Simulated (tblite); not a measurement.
Compound: CH9ClGe3S.
Atom-mapped SMILES: `[CH3:1][S:2][GeH2:3][Ge@@H:4]([Cl:5])[GeH3:6]` (hydrogens: H7, H8, H9 on C1; H10, H11 on Ge3; H12 on Ge4; H13, H14, H15 on Ge6)

Computed with GFN2-xTB (tblite), gas phase: L-BFGS steps from a force-field or distance-geometry start until the largest atomic force falls under 0.01 eV/Å.

Step 29: E = -554.9582 eV
```
atom  x, y, z in Å  |  force x, y, z in eV/Å
C1     -2.3414   -0.0865   -0.5992   -0.041  -0.039  -0.004
S2     -1.5336    1.4248   -1.2257    0.022   0.044   0.055
Ge3    -0.2551    1.8209    0.5341    0.066   0.009   0.046
Ge4     1.1547   -0.1234    1.1090   -0.055   0.041  -0.038
Cl5     0.0829   -1.4115    2.4052   -0.010  -0.023   0.032
Ge6     2.0142   -1.3410   -0.7914   -0.006   0.006  -0.012
H7     -2.9351    0.1505    0.2805    0.017  -0.030  -0.022
H8     -2.9849   -0.4388   -1.3976   -0.035  -0.019   0.003
H9     -1.5979   -0.8483   -0.3662   -0.002   0.030   0.001
H10     0.5424    3.0525    0.1556    0.031   0.021  -0.005
H11    -1.1220    2.2927    1.7089    0.009  -0.056  -0.047
H12     2.3420    0.3485    1.9678   -0.004   0.052   0.038
H13     2.8677   -2.5354   -0.4840   -0.020  -0.012   0.037
H14     2.8583   -0.4508   -1.6513   -0.007  -0.007  -0.047
H15     0.9035   -1.8461   -1.6675    0.035  -0.014  -0.038
```

Step 30: E = -554.9595 eV
```
atom  x, y, z in Å  |  force x, y, z in eV/Å
C1     -2.3447   -0.0854   -0.6032   -0.065  -0.075   0.031
S2     -1.5476    1.4351   -1.2163    0.039   0.067   0.046
Ge3    -0.2563    1.8243    0.5374    0.070   0.003   0.020
Ge4     1.1519   -0.1231    1.1073   -0.015   0.065  -0.081
Cl5     0.0846   -1.4079    2.4042   -0.030  -0.047   0.060
Ge6     2.0163   -1.3447   -0.7914    0.012   0.002   0.021
H7     -2.9398    0.1394    0.2796    0.017  -0.025  -0.043
H8     -2.9868   -0.4379   -1.4041   -0.005  -0.006   0.028
H9     -1.5957   -0.8429   -0.3721   -0.009   0.030  -0.020
H10     0.5418    3.0556    0.1542    0.018   0.006   0.003
H11    -1.1139    2.2928    1.7187    0.001  -0.045  -0.037
H12     2.3433    0.3526    1.9605   -0.014   0.046   0.038
H13     2.8694   -2.5393   -0.4763   -0.031   0.007   0.031
H14     2.8628   -0.4574   -1.6516   -0.004  -0.006  -0.047
H15     0.9103   -1.8531   -1.6688    0.016  -0.022  -0.051
```

Problem. Estimate the geometry and energy of step 31. (The exact step hangs on the optimiser's Hessian estimate; all steps are aligned on step 30, rigid shifts and turns removed.)

Solution. E = -554.9614 eV, largest force 0.132 eV/Å
```
atom  x, y, z in Å  |  force x, y, z in eV/Å
C1     -2.3507   -0.0846   -0.6090   -0.067  -0.083   0.061
S2     -1.5698    1.4530   -1.2003    0.044   0.065   0.044
Ge3    -0.2573    1.8294    0.5424    0.058   0.001  -0.020
Ge4     1.1473   -0.1209    1.1026    0.043   0.070  -0.103
Cl5     0.0866   -1.4029    2.4036   -0.043  -0.060   0.078
Ge6     2.0199   -1.3503   -0.7903    0.030  -0.004   0.047
H7     -2.9474    0.1209    0.2778    0.008  -0.013  -0.058
H8     -2.9895   -0.4362   -1.4144    0.030   0.009   0.055
H9     -1.5922   -0.8342   -0.3819   -0.014   0.023  -0.047
H10     0.5411    3.0600    0.1522    0.003  -0.010   0.014
H11    -1.1002    2.2920    1.7341   -0.008  -0.029  -0.020
H12     2.3451    0.3601    1.9489   -0.038   0.036   0.030
H13     2.8712   -2.5452   -0.4631   -0.042   0.031   0.025
H14     2.8697   -0.4683   -1.6528    0.000  -0.006  -0.042
H15     0.9218   -1.8648   -1.6717   -0.006  -0.030  -0.062
```

The energy changes by -0.0019 eV. The first-order estimate −F·Δx gives -0.0025 eV and the mean of the old and new forces, exact on a quadratic surface, -0.0019 eV. The step makes an angle of 80° with the force vector and moves no atom by more than 0.033 Å.

What follows is the cost of the whole relaxation. The run took 0.7 s on Arm Neoverse V2, one thread, no GPU, shared host with 96 logical CPUs at a one-minute load of 37.
